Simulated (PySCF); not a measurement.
# Rn²⁺: ionisation energy

Rn²⁺ [Xe] 4f14 5d10 6s2 6p4 (3P) → Rn³⁺ [Xe] 4f14 5d10 6s2 6p3 (4S), as a difference of total energies. Computed with PySCF 2.14 in aug-cc-pwCVTZ-PP with ECP60MDF, with scalar relativity through the core potential. Correlated levels: valence: 5s2 5p6 5d10 frozen. The calculations carry no spin-orbit coupling.

Order these methods by the ionisation energy they give, lowest first.
A. MP2 (valence)
B. CCSD (valence)
C. CCSD(T) (valence)
D. SCS-MP2 (valence)

A (28.199 eV), D (28.272 eV), B (28.333 eV), C (28.357 eV).

Spin-orbit coupling is strong in these open shells (close to jj coupling). The scalar numbers leave it out and a first-order estimate fails, so it can dominate the gap to the real levels.

Errors of the correlated levels include the incompleteness of this basis and the frozen core.

For comparison: 29.4 ± 1 eV (semi-empirical (NIST evaluation); NIST Atomic Spectra Database, ionization energies).
